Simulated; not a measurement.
Reactions of `[OH][AlH][C]#CS`.

Gas-phase electronic energies from the program, PBE0-D4/def2-TZVP geometries. CCSD(T)/CBS is the MP2 limit (def2-TZVPP, def2-QZVPP) plus CCSD(T) − MP2 in def2-TZVPP, frozen cores. This one scheme is used for every species, atoms too. DFT in def2-TZVPP. Open shells (•) are unrestricted, without spin–orbit coupling. Spin–orbit coupling would lower the free atoms: a little for Al, C, O, S. def2 core potentials past Kr. For Te outer-core shells are correlated without core-valence functions, so the limit isn't a true one: a few kJ/mol of doubt a bond, and 10 to 20 or more in all where bonds break to atoms. Each species was taken in one conformer, which may not be the lowest.

```json
{"reaction": "`[OH][AlH][C]#CS` → Al• + 2 C• + 3 H• + O• + S•", "revPBE-D4 (kJ/mol)": "3059", "ωB97X-V (kJ/mol)": "3065", "ωB97M-V (kJ/mol)": "3079", "CCSD(T)/CBS(def2) (kJ/mol)": "3072"}
{"reaction": "`[OH][AlH][C]#CS` + CH₃SH → `C[S][AlH][OH]` + `C#CS`", "revPBE-D4 (kJ/mol)": "-35", "ωB97X-V (kJ/mol)": "-36", "ωB97M-V (kJ/mol)": "-36", "CCSD(T)/CBS(def2) (kJ/mol)": "-37"}
{"reaction": "`[OH][AlH][C]#CS` + `C=CCO` → `C=[CH][AlH][OH]` + `OCC#CS`", "revPBE-D4 (kJ/mol)": "58", "ωB97X-V (kJ/mol)": "59", "ωB97M-V (kJ/mol)": "60", "CCSD(T)/CBS(def2) (kJ/mol)": "65"}
{"reaction": "`[OH][AlH][C]#CS` + CH₄ → `[CH3][AlH][OH]` + `C#CS`", "revPBE-D4 (kJ/mol)": "79", "ωB97X-V (kJ/mol)": "76", "ωB97M-V (kJ/mol)": "74", "CCSD(T)/CBS(def2) (kJ/mol)": "78"}
{"reaction": "`[OH][AlH][C]#CS` + H–F → `FC#CS` + `[OH][AlH2]`", "revPBE-D4 (kJ/mol)": "206", "ωB97X-V (kJ/mol)": "204", "ωB97M-V (kJ/mol)": "210", "CCSD(T)/CBS(def2) (kJ/mol)": "231"}
{"reaction": "`[OH][AlH][C]#CS` + `CCC` → `C[CH](C)[AlH][OH]` + `C#CS`", "revPBE-D4 (kJ/mol)": "95", "ωB97X-V (kJ/mol)": "96", "ωB97M-V (kJ/mol)": "94", "CCSD(T)/CBS(def2) (kJ/mol)": "97"}
{"reaction": "`[OH][AlH][C]#CS` + H₂ → `C#[C][AlH][OH]` + H₂S", "revPBE-D4 (kJ/mol)": "-30", "ωB97X-V (kJ/mol)": "-54", "ωB97M-V (kJ/mol)": "-55", "CCSD(T)/CBS(def2) (kJ/mol)": "-56"}
{"reaction": "`[OH][AlH][C]#CS` + `O=C(S)[TeH]` → `O=[C](S)[AlH][OH]` + `SC#C[TeH]`", "revPBE-D4 (kJ/mol)": "81", "ωB97X-V (kJ/mol)": "76", "ωB97M-V (kJ/mol)": "77", "CCSD(T)/CBS(def2) (kJ/mol)": "81"}
{"reaction": "`[OH][AlH][C]#CS` + H₂ → `[OH][AlH2]` + `C#CS`", "revPBE-D4 (kJ/mol)": "62", "ωB97X-V (kJ/mol)": "51", "ωB97M-V (kJ/mol)": "53", "CCSD(T)/CBS(def2) (kJ/mol)": "57"}
{"reaction": "`[OH][AlH][C]#CS` + `CF` → `[OH][AlH][CH2]F` + `C#CS`", "revPBE-D4 (kJ/mol)": "94", "ωB97X-V (kJ/mol)": "93", "ωB97M-V (kJ/mol)": "92", "CCSD(T)/CBS(def2) (kJ/mol)": "98"}
```

Largest T1 diagnostic: 0.018, for Al•.

Wall-clock times of runs on species here (2 to 14 atoms): revPBE-D4/def2-TZVPP single point (22 runs), 0.1 to 8.5 s each; PBE0-D4/def2-TZVPP single point (22 runs), 0.05 to 12 s each; B97M-V/def2-TZVPP single point (22 runs), 0.15 to 24 s each; CCSD(T)/def2-QZVPP single point (8 runs), 0.15 s to 2.2 min each; MP2/def2-QZVPP single point (14 runs), 5.5 to 55 s each; PBE0-D4/def2-TZVP vibrational analysis (22 runs), 0.15 s to 6.6 min each. They ran on 2 to 4 threads of various AMD EPYC, Arm Neoverse and Intel Xeon processors (where recorded). Some hosts were shared, so the times are rough. The program was a development build.
